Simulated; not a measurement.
Reactions of `[CH3][Sn]([CH3])([CH3])[F]`.

Isolated molecules relaxed with PBE0-D4/def2-TZVP; ΔE leaves out vibrations. CBS: MP2 limit from def2 TZ/QZ plus the TZ coupled-cluster correction, frozen cores. This one scheme is used for every species. Double bonds are as drawn, so ΔE can hold a change between cis and trans. Functionals use def2-TZVPP. B3LYP here is the variant with VWN-RPA as its local correlation; programs differ in this. Elements past krypton have def2 core potentials. For Br, I, Sn outer-core shells are correlated without core-valence functions, which leaves a few kJ/mol of doubt a bond. Scalar relativity is left out up to krypton. Each species was taken in one conformer, which may not be the lowest.

```json
{"reaction": "`[CH3][Sn]([CH3])([CH3])[F]` + `N#[C][SnH]([C]#N)[C]#N` → `[CH3][SnH]([CH3])[CH3]` + `N#[C][Sn]([F])([C]#N)[C]#N`", "CCSD(T)/CBS(def2) (kcal/mol)": "13.1"}
{"reaction": "`[CH3][Sn]([CH3])([CH3])[F]` + H–F → `[CH3][Sn]([CH3])([F])[F]` + CH₄", "CCSD(T)/CBS(def2) (kcal/mol)": "?"}
{"reaction": "`[CH3][Sn]([CH3])([CH3])[F]` + HCl → `[CH3][Sn]([CH3])([CH3])[Cl]` + H–F", "CCSD(T)/CBS(def2) (kcal/mol)": "-9.4"}
{"reaction": "`[CH3][Sn]([CH3])([CH3])[F]` + HI → `[CH3][Sn]([CH3])([CH3])[I]` + H–F", "CCSD(T)/CBS(def2) (kcal/mol)": "-15.3"}
{"reaction": "`[CH3][Sn]([CH3])([CH3])[F]` + diethylamine → `CC[N](CC)[Sn]([CH3])([CH3])[CH3]` + H–F", "CCSD(T)/CBS(def2) (kcal/mol)": "?"}
{"reaction": "`[CH3][Sn]([CH3])([CH3])[F]` + `C=C[SiH](Cl)Br` → `[CH3][Sn]([CH3])([CH3])[Br]` + `C=C[SiH](F)Cl`", "CCSD(T)/CBS(def2) (kcal/mol)": "-23.7"}
{"reaction": "`[CH3][Sn]([CH3])([CH3])[F]` + `Br/C=C/I` → `[CH3][Sn]([CH3])([CH3])[I]` + `F/C=C/Br`", "CCSD(T)/CBS(def2) (kcal/mol)": "-3.5"}
{"reaction": "`[CH3][Sn]([CH3])([CH3])[F]` + CH₄ → tetramethyltin + H–F", "CCSD(T)/CBS(def2) (kcal/mol)": "23.1"}
{"reaction": "`[CH3][Sn]([CH3])([CH3])[F]` → fluoromethane + `[CH3][Sn][CH3]`", "CCSD(T)/CBS(def2) (kcal/mol)": "57.4"}
{"reaction": "`[CH3][Sn]([CH3])([CH3])[F]` + H₂ → `[CH3][SnH]([CH3])[CH3]` + H–F", "CCSD(T)/CBS(def2) (kcal/mol)": "?"}
```

(1) Fill in the missing values. (Best estimate.)

Largest T1 diagnostic: 0.015, for `N#[C][Sn]([F])([C]#N)[C]#N`.

## Answers

(1) The calculation gave: `[CH3][Sn]([CH3])([CH3])[F]` + H–F → `[CH3][Sn]([CH3])([F])[F]` + CH₄: -20.6 kcal/mol; `[CH3][Sn]([CH3])([CH3])[F]` + diethylamine → `CC[N](CC)[Sn]([CH3])([CH3])[CH3]` + H–F: +18.0 kcal/mol; `[CH3][Sn]([CH3])([CH3])[F]` + H₂ → `[CH3][SnH]([CH3])[CH3]` + H–F: +14.4 kcal/mol.

Wall-clock times of runs on species here (2 to 28 atoms): PBE0-D4/def2-TZVPP single point (22 runs), 0.05 to 14 s each on 2 to 6 threads, plus one NVIDIA H100 GPU for 5 of the runs; PBE0-D4/def2-TZVP relaxation (22 runs), 0.15 to 98 s each on 2 to 6 threads, plus one NVIDIA H100 GPU for 5 of the runs; CCSD(T)/def2-TZVPP single point (22 runs), 0.1 s to 18 min each on 2 to 6 threads, plus one NVIDIA H100 GPU for 5 of the runs; PBE0-D4/def2-TZVP vibrational analysis (20 runs), 0.15 s to 4.2 min each on 2 to 4 threads, plus one NVIDIA H100 GPU for 3 of the runs. They ran on various AMD EPYC, Arm Neoverse and Intel Xeon processors (where recorded). Some hosts and some GPUs were shared, so the times are rough. The program was a development build.
